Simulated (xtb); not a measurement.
H₄N, charge +1, singlet, at a GFN2-xTB geometry.

Here is a job for xtb.
```
$ xtb mol.xyz --gfn 2 --chrg 1 --etemp 10000 --json

# file mol.xyz
5

N      0.00000000    -0.00000000    -0.00000000
H     -0.69851852    -0.34749108    -0.67183826
H      0.02245826     1.02891450    -0.02958725
H     -0.25206810    -0.31063626     0.94868941
H      0.92812837    -0.37078716    -0.24726391
```

Q: What does this run give for the partial charges in atom order, total energy (a free energy at this electronic temperature), HOMO-LUMO gap?

A: 
```json
{
 "partial_charges_in_atom_order": "N1 -0.22, H2 0.31, H3 0.31, H4 0.31, H5 0.31",
 "total energy (a free energy at this electronic temperature)": "-4.4949 Eh",
 "HOMO-LUMO gap": "14.58 eV"
}
```
